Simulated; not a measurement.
The actinium ion Ac13+ is in [Xe] 4f14 5d8. Calculated with a radial shooting solver on a logarithmic mesh with Libxc functionals: scalar-relativistic Kohn-Sham, r2SCAN, spin-polarised, spherical densities, finite nucleus; meta-GGA in the generalised Kohn-Sham scheme; Fermi nuclear charge, rms radius of each element as measured or else 0.836 A^(1/3) + 0.57 fm. Open shells are filled with parallel spins first. One electron is removed from 4f, 5s, 5p, 5d in turn, with full relaxation. Which removal costs least, and what does each cost?

Answer. 5d 283.36 eV; 5p 386.62 eV; 5s 478.31 eV; 4f 531.90 eV. The 5d electron leaves first.

Run times: 5 timed runs behind this took 0.3 to 0.31 s of wall time each (median 0.3 s), on one thread (processor not recorded).
